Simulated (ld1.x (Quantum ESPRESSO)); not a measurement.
## Pseudopotential generation for Cr (Z = 24): PAW, PBE, scalar-relativistic.

```json
{
 "Element": "chromium",
 "Generator": "ld1.x (Quantum ESPRESSO) 7.5",
 "Type": "PAW",
 "Functional": "PBE",
 "Relativity": "scalar-relativistic",
 "Frozen core": "[Ne]",
 "Valence charge": "14",
 "Reference configuration": "3s2 3p6 3d5 4s0 4p0 (charge +1)",
 "Partial waves": "3s (bound): rcut 1.50, rcutus 1.65 bohr; 4s (bound, empty): rcut 1.50, rcutus 1.65 bohr; 3p (bound): rcut 1.50, rcutus 1.95 bohr; 4p (bound, empty): rcut 1.50, rcutus 1.95 bohr; 3d (bound): rcut 1.30, rcutus 1.50 bohr; 3d channel at 3.4 Ry: rcut 1.30, rcutus 1.50 bohr",
 "Local potential": "all-electron potential smoothed inside 1.85 bohr (lloc = -1)",
 "Core correction": "Bessel-smoothed model core inside 1.05 bohr",
 "Augmentation charge": "BG, radius 1.45 bohr"
}
```

All-electron outer shells of the reference configuration (PBE, scalar-relativistic, ld1.x):

```csv
shell,level (eV),outermost node (bohr),outermost maximum (bohr)
2p,-567.50,–,0.20
3s,-80.98,0.36,0.78
3p,-52.47,0.33,0.80
4s,-9.95,1.12,2.58
3d,-9.88,–,0.85
4p,-6.00,1.24,3.27
```

What the tests gave:

| Quantity | Value |
| --- | --- |
| Cutoffs needed | 45 Ry and 80 Ry (the cutoffs (Ry, on a coarse ladder) from which the occupation-weighted sum of valence levels, in a spherical-Bessel basis at the reference potential, stays within 10 and 1 mRy of its value at 400 Ry) |
| Ghost test | no extra level below or beside the all-electron valence levels (s, p, d, f tested) (spherical-Bessel basis up to 400 Ry, 20 bohr box) |
| Configuration tests | test run stopped at test 4 of 7 (negative rho), 2 before it not solved; not counted: 3s2 3p6 3d4 4s0 4p0 (solver errors, printed error -1661 eV); 3s2 3p6 3d3 4s0 4p0 (solver errors, printed error -1465 eV) |
| Lowest eigenvalue of the overlap operator | 0.10 (p channel) |

Generation and tests took about 1.6 s on one core of a shared server CPU.
